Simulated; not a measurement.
CrCl tetracyanoporphyrin (C24H8ClCrN8). Total charge 0; doublet. Geometry PBE-D4/def2-SVP; atoms count from 1.

Cartesian coordinates in Å:
```
N 0.282 1.392 5.889
C 0.227 1.121 4.747
C 0.159 0.789 3.355
C -1.006 1.156 2.655
C -2.118 1.857 3.248
C -3.031 2.060 2.245
C -2.471 1.468 1.055
N -1.234 0.910 1.313
C -3.124 1.442 -0.193
C -4.402 2.082 -0.286
N -5.451 2.605 -0.362
C -2.628 0.806 -1.348
C -3.348 0.726 -2.595
C -2.557 0.009 -3.456
C -1.358 -0.328 -2.728
N -1.413 0.153 -1.433
C -0.275 -1.039 -3.279
C -0.388 -1.466 -4.642
N -0.480 -1.818 -5.759
C 0.916 -1.348 -2.596
C 2.029 -2.047 -3.190
C 3.003 -2.122 -2.226
C 2.466 -1.478 -1.052
N 1.186 -1.012 -1.282
C 3.156 -1.374 0.172
C 4.486 -1.903 0.231
N 5.575 -2.339 0.280
C 2.623 -0.817 1.351
C 3.319 -0.788 2.614
C 2.468 -0.200 3.515
C 1.268 0.135 2.787
N 1.365 -0.256 1.464
H -2.177 2.156 4.301
H -4.007 2.557 2.295
H -4.339 1.160 -2.774
H -2.753 -0.270 -4.498
H 2.052 -2.424 -4.219
H 3.997 -2.578 -2.289
H 4.329 -1.181 2.780
H 2.628 0.000 4.580
Cr 0.072 0.155 -0.047
Cl 0.954 2.045 -0.626
```

Single mean-field runs in def2-SVP are fitted with def2-universal-jkfit. The charge 0 doublet is spin-contaminated (final ⟨S²⟩ up to 1.74, 0.75 for a pure state). At PBE0-D4/def2-SVP a quartet of charge 0 lies 1.08 eV below the doublet, each at its own geometry.

Q: Estimate the Mulliken populations of the heavy atoms from the PBE0/def2-SVP orbitals of the program.

A: 
```
atom  charge (e)  spin (α − β)  d electrons
  N1        0.03          0.00            –
  C2       -0.15          0.00            –
  C3       -0.07          0.00            –
  C4        0.17          0.00            –
  C5        0.01          0.01            –
  C6        0.01          0.00            –
  C7        0.17          0.01            –
  N8       -0.42         -0.03            –
  C9       -0.06         -0.01            –
 C10       -0.16          0.00            –
 N11        0.02          0.00            –
 C12        0.17          0.01            –
 C13        0.01         -0.01            –
 C14        0.01          0.00            –
 C15        0.17          0.00            –
 N16       -0.42         -0.02            –
 C17       -0.07          0.00            –
 C18       -0.15          0.00            –
 N19        0.03          0.00            –
 C20        0.17          0.00            –
 C21        0.01          0.01            –
 C22        0.01          0.00            –
 C23        0.17          0.01            –
 N24       -0.41         -0.03            –
 C25       -0.06          0.00            –
 C26       -0.15          0.00            –
 N27        0.03          0.00            –
 C28        0.17          0.01            –
 C29        0.01         -0.01            –
 C30        0.01          0.00            –
 C31        0.17         -0.01            –
 N32       -0.42         -0.02            –
Cr41        0.74          1.09         4.41
Cl42       -0.18         -0.03            –
```
Mulliken values depend strongly on the basis.

Q: Where does the spin sit?

A: Summed by element: N -0.10, C 0.04, H 0.00, Cr 1.09, Cl -0.03, of 1 unpaired in all. Largest on single atoms: Cr41 1.09, Cl42 -0.03, N24 -0.03.

Q: And the Mayer bond orders between heavy atoms (over 0.3, the first 40 of 41)?

A: N8–Cr41 0.58 (2.03 Å); N16–Cr41 0.58 (2.03 Å); N24–Cr41 0.57 (2.03 Å); N32–Cr41 0.58 (2.03 Å); Cr41–Cl42 1.25 (2.17 Å); N1–C2 2.94 (1.17 Å); C2–C3 1.12 (1.43 Å); C3–C4 1.28 (1.41 Å); C3–C31 1.28 (1.41 Å); C4–C5 1.18 (1.44 Å); C4–N8 1.22 (1.38 Å); C5–C6 1.53 (1.37 Å); C6–C7 1.18 (1.44 Å); C7–N8 1.22 (1.38 Å); C7–C9 1.28 (1.41 Å); C9–C10 1.12 (1.43 Å); C9–C12 1.28 (1.41 Å); C10–N11 2.93 (1.17 Å); C12–C13 1.18 (1.44 Å); C12–N16 1.22 (1.38 Å); C13–C14 1.53 (1.37 Å); C14–C15 1.18 (1.44 Å); C15–N16 1.22 (1.38 Å); C15–C17 1.28 (1.41 Å); C17–C18 1.12 (1.43 Å); C17–C20 1.28 (1.41 Å); C18–N19 2.94 (1.17 Å); C20–C21 1.18 (1.44 Å); C20–N24 1.22 (1.38 Å); C21–C22 1.53 (1.37 Å); C22–C23 1.18 (1.44 Å); C23–N24 1.22 (1.38 Å); C23–C25 1.28 (1.41 Å); C25–C26 1.12 (1.43 Å); C25–C28 1.28 (1.41 Å); C26–N27 2.93 (1.17 Å); C28–C29 1.18 (1.44 Å); C28–N32 1.22 (1.38 Å); C29–C30 1.53 (1.37 Å); C30–C31 1.18 (1.44 Å).
